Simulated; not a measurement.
Relaxation of CH7BFNS2Si (14 atoms, charge 0, multiplicity 1), to a largest force component of 0.015 eV/Å in at most 40 steps.

These are results of an electronic-structure code, RKS PBE0/6-31G, not measurements.

```xyz
14
Properties=species:S:1:pos:R:3
N -0.203 -2.108 -1.844
B -0.822 -0.852 -1.137
F -0.164 -0.224 0.024
Si -2.542 -0.165 -1.846
S -2.142 1.893 -2.448
C -3.799 -0.170 -0.479
S -5.419 0.324 -1.175
H 0.751 -1.796 -2.179
H -0.152 -2.809 -1.106
H -2.938 -0.905 -2.993
H -1.192 1.534 -3.410
H -3.896 -1.210 -0.122
H -3.477 0.525 0.389
H -5.012 1.721 -1.263
```

Task: Where does it end, and by what steps?

Result: The forces met the threshold. The force dipped under the threshold on the way, but the program's further checks kept it going. Limits of this set-up: no polarisation functions. After 27 steps the energy has fallen by 2.335 eV; H11 moved furthest, 1.48 Å.

```tsv
step	energy less start (eV)	largest force component (eV/Å)	accepted
0	0.0000	3.508	yes
1	-0.8399	1.623	yes
2	-1.0232	1.100	yes
3	-1.0711	0.771	yes
4	-1.1113	0.532	yes
5	-1.1355	0.405	yes
6	-1.1656	0.639	yes
7	-1.3005	0.964	yes
8	-1.5858	0.844	yes
9	-1.8362	0.985	yes
10	-2.0690	0.755	yes
11	-2.2072	0.738	yes
12	-2.2504	0.874	yes
13	-2.2931	0.340	yes
14	-2.2749	0.367	no
15	-2.3074	0.124	yes
16	-2.3112	0.047	yes
17	-2.3166	0.246	yes
18	-2.3203	0.209	yes
19	-2.3251	0.297	yes
20	-2.3272	0.275	yes
21	-2.3295	0.264	yes
22	-2.3312	0.152	yes
23	-2.3337	0.097	yes
24	-2.3330	0.092	no
25	-2.3345	0.014	yes
26	-2.3347	0.017	yes
27	-2.3348	0.013	yes
```

```xyz
14
Properties=species:S:1:pos:R:3
N 0.105 -2.023 -1.501
B -0.700 -1.064 -0.896
F -0.385 -0.655 0.389
Si -2.332 -0.256 -1.787
S -1.765 1.828 -2.445
C -3.825 -0.159 -0.593
S -5.279 0.842 -1.247
H -0.057 -2.364 -2.435
H 0.917 -2.412 -1.040
H -2.746 -0.995 -3.033
H -2.619 1.929 -3.519
H -4.225 -1.167 -0.437
H -3.521 0.235 0.380
H -4.577 2.015 -1.425
```

Run time: 3.3 min on 1 thread of Intel(R) Xeon(R) Platinum 8488C (Sapphire Rapids), with other jobs on the host, peak memory 0.26 GiB.
